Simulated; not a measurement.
Coupled-cluster diagnostics for trans-NiH2(CNMe)2 (C₄H₈N₂Ni).

Geometry of the singlet (PBE0-D4/def2-SVP):

Cartesian coordinates in Å:
```
C -1.6895 -0.4779 0.2713
C -4.1343 -1.1757 0.6612
C 1.6893 0.4797 -0.2690
C 4.1345 1.1747 -0.6619
N -2.8035 -0.7922 0.4497
N 2.8029 0.7950 -0.4481
Ni 0.0000 0.0009 0.0013
H -0.3515 0.4584 -1.3900
H -4.5634 -1.6028 -0.2583
H -4.7376 -0.3019 0.9513
H -4.1996 -1.9261 1.4641
H 0.3518 -0.4566 1.3925
H 4.7150 0.3186 -1.0385
H 4.5940 1.5192 0.2773
H 4.1920 1.9867 -1.4030
```

Correlated methods freeze 11 core orbitals; core or outer-core shells of Ni are correlated, in sets that lack core-valence functions. No other spin state of charge 0 was run. Another isomer (singlet) lies 0.89 eV lower at PBE0-D4/def2-TZVP; other spin states weren't run for this one.

Problem. Estimate the CCSD(T) correlation energy, the shares of MP2 and (T), T1 and the reference's ⟨S²⟩ for: charge 0, singlet, own geometry in def2-SVP; and the rough time on 4 threads of Arm Neoverse V1 on a shared host.

Solution. 
```
                          state     basis  correlation (eV)  MP2 share (%)  (T) share (%)     T1  ⟨S²⟩ (pure)  wall time                  remarks
charge 0, singlet, own geometry  def2-SVP           -39.120           93.8            4.3  0.040  0.00 (0.00)       99 s  restricted SCF unstable
```
Customary marks for T1 are 0.02 (closed shells), 0.045 (open shells) and about 0.05 (3d metals). T1 exceeds 0.02 in 1 of 1 rows and 0.045 in 0; the higher it lies, the less the single-reference result can be trusted.
